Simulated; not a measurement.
Lr54+, configuration [Kr] 4d10 4f3 (the NIST ground configuration). Method: Dirac Kohn-Sham, BLYP, spin-unpolarised, spherical densities, finite nucleus; open shells fill j = l - 1/2 first; Fermi nuclear charge, rms radius 5.95 fm (estimated from 0.836 A^(1/3) + 0.57 fm); computed with a radial shooting solver on a logarithmic mesh with Libxc functionals.

Spin-orbit splittings of the eigenvalues, e(l+1/2) - e(l-1/2), with zeta = 2 splitting/(2l+1) and mean radii in bohr:

shell  occ.  splitting (eV)  zeta (eV)  <r> j=l-1/2  <r> j=l+1/2
2p        6            6834       4556      0.03732      0.04916
3p        6            1643       1095       0.1143       0.1348
3d       10           309.1      123.6       0.1154       0.1212
4p        6           515.4      343.6       0.2487       0.2813
4d       10           96.17      38.47       0.2695       0.2781
4f        3           30.19      8.626       0.2512       0.2550

The run behind this took 0.12 s on one thread (processor not recorded).
